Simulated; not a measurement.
CHF₂, doublet, geometry from GFN2-xTB; HF/6-31G*.

A correct input:

Input for the program:
Input:
```yaml
crystal:
  periodic: [false, false, false]
  atoms:
    - {symbol: C, position_ang: [0.06401414, -0.00053804, 0.50038755]}
    - {symbol: F, position_ang: [-0.08071573, 1.09566547, -0.23113025]}
    - {symbol: F, position_ang: [-0.06029074, -1.09592016, -0.23609971]}
    - {symbol: H, position_ang: [0.88497342, 0.00552047, 1.20274435]}
basis:
  gaussian:
    orbitals: 6-31G*
hamiltonian:
  xc: hf
magnetization: {spin_polarized: true, initial_magnetization: 1}
```

It converges to -237.26212 Eh.

Edit:
```diff
 magnetization: {spin_polarized: true, initial_magnetization: 1}
+accuracy: tight
```

Problem. What happens when this is run?

Solution. accuracy has a value that isn't offered. The program stops before any SCF cycle: `Error: YAML parse error: error: line 14 column 1: unknown variant 'tight', expected one of low, medium, high`.

Edit:
```diff
 crystal:
-  periodic: [false, false, false]
+  periodic: [true, true, true]
   atoms:
```

Problem. What does the program do after this edit?

Solution. periodic was left true beside a Gaussian basis. The program stops before any SCF cycle: `Error: YAML parse error: error: line 2 column 3: crystal: missing field 'lattice' (a structure is typed as 'lattice' and 'atoms', a molecule's as 'atoms' in Å alone, or read from a run's directory, 'checkpoint')`.

Edit:
Input:
```diff
   gaussian:
-    orbitals: 6-31G*
+    orbitals_basis: 6-31G*
 hamiltonian:
```

Problem. What happens when this is run?

Solution. A key is misspelt. The program stops before any SCF cycle: `Error: YAML parse error: error: line 10 column 5: unknown field 'orbitals_basis', expected one of orbitals, fitting, final_grid, nuclear_model, ghost_atoms, point_charges, symmetry_tolerance_ang, pivot_positions_ang, initial_orbitals, maximum_overlap, occupati`.

Edit:
```diff
   atoms:
-    - {symbol: C, position_ang: [0.06401414, -0.00053804, 0.50038755]}
+    - {symbol: C, position: [0.06401414, -0.00053804, 0.50038755]}
```

Problem. What happens when this is run?

Solution. position was typed without its unit. The program stops before any SCF cycle: `Error: invalid value for 'crystal.atoms': an atom of a molecule in open space has symbol and position_ang alone`.
